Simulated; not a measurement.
Calculated with an electronic-structure code (gas phase, PBE0-D4/def2-TZVP geometries, no zero-point term in ΔE). CCSD(T)/CBS adds triple-zeta CCSD(T) − MP2 to the extrapolated MP2 energy (def2 sets, frozen cores). This one scheme is used for every species. Functionals use def2-TZVPP. HSE06 is defined as in plane-wave codes. def2 core potentials past Kr. For I outer-core shells are correlated without core-valence functions, which leaves a few kJ/mol of doubt a bond.

Consider the hydrogenolysis of a C–C bond: `CC(C)(C)I` + H₂ → `CC(C)I` + CH₄.

| level | ΔE (kJ/mol) |
| --- | --- |
| BLYP-D4 | -60.8 |
| PBE0-D4 | -62.3 |
| HSE06-D4 | -62.7 |
| B2PLYP | -68.5 |

(1) What does CCSD(T)/CBS give? (An estimate is asked.)

Largest T1 diagnostic among the species: 0.009.

Answers

(1) The program gave: -56.0 kJ/mol. The listed levels differ from it by -4.8, -6.3, -6.7, -12.5 kJ/mol.

In def2-TZVPP, CCSD(T) changes the Hartree–Fock value by +30.5 kJ/mol (the triples alone add +5.9 kJ/mol) and MP2 changes it by +37.8 kJ/mol. The D4 term adds +14.3 kJ/mol with B3LYP and +7.8 kJ/mol with PBE0; it sums over pairs of atoms, weighted by their polarisabilities, and B3LYP, whose exchange is more repulsive, gets the larger term. Leaving LDA and LC-ωPBE aside and taking each functional with its dispersion term where it has one, the values, not all of them listed here, spread over 15.9 kJ/mol, from B2PLYP to revPBE-D4. LDA lies +16.4 kJ/mol from PBE without D4.

B3LYP here is the variant with VWN-RPA as its local correlation; programs differ in this.

CCSD(T)/CBS has its own doubt, a few kJ/mol and more with outer-core shells, so smaller differences from it don't rank the levels.

Wall-clock times of runs on species here (2 to 14 atoms): BLYP-D4/def2-TZVPP single point (4 runs), 0.1 to 3.1 s each on 2 to 4 threads, plus one NVIDIA H100 GPU for one of the runs; PBE0-D4/def2-TZVP vibrational analysis (4 runs), 0.15 s to 2.2 min each on 2 to 4 threads, plus one NVIDIA H100 GPU for one of the runs. They ran on AMD EPYC 7R13 or Arm Neoverse V2 (where recorded). Some hosts and some GPUs were shared with other jobs. The program was a development build.
